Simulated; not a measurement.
Reactions of `O[SiH2]C(F)[TeH]`.

Gas-phase electronic energies from the program, PBE0-D4/def2-TZVP geometries. CBS: MP2 limit from def2 TZ/QZ plus the TZ coupled-cluster correction, frozen cores. Functionals use def2-TZVPP. Elements past krypton have def2 core potentials. For Sn, Te outer-core shells are correlated without core-valence functions, which leaves a few kJ/mol of doubt a bond. Scalar relativity is left out up to krypton. One conformer a species, not always the lowest.

```csv
reaction,CCSD(T)/CBS(def2) (kJ/mol)
`O[SiH2]C(F)[TeH]` + `O=[CH][SnH2][OH]` → `O[SiH2][SnH2][OH]` + `O=CC(F)[TeH]`,-34
`O[SiH2]C(F)[TeH]` + `O[SiH2][SiH3]` → `O[SiH2]O[SiH2][SiH3]` + `FC[TeH]`,-134
`O[SiH2]C(F)[TeH]` + `[NH2][ZnH]` → `O[SiH2][NH][ZnH]` + `FC[TeH]`,?
`O[SiH2]C(F)[TeH]` + `NCN` → `NC[TeH]` + `NC(F)[SiH2]O`,?
`O[SiH2]C(F)[TeH]` + `O[Si](F)(Cl)Cl` → `O[SiH2]O[Si](F)(Cl)Cl` + `FC[TeH]`,-134
`O[SiH2]C(F)[TeH]` + `N=C(N)[SiH3]` → `N=C([SiH3])[TeH]` + `NC(F)[SiH2]O`,14
```

Fill in the missing values. (Best estimate.)

The calculation gave: `O[SiH2]C(F)[TeH]` + `[NH2][ZnH]` → `O[SiH2][NH][ZnH]` + `FC[TeH]`: -93.8 kJ/mol; `O[SiH2]C(F)[TeH]` + `NCN` → `NC[TeH]` + `NC(F)[SiH2]O`: -7.8 kJ/mol.

Largest T1 diagnostic: 0.016, for `[NH2][ZnH]`.

Wall-clock times of runs on species here: CCSD(T)/def2-TZVPP single point (14 runs), 2.4 s to 2.8 min each. They ran on 2 to 4 threads of various AMD EPYC, Arm Neoverse and Intel Xeon processors (where recorded), plus one NVIDIA H100 GPU for 2 of the runs. Some shared hosts and GPUs; development build.
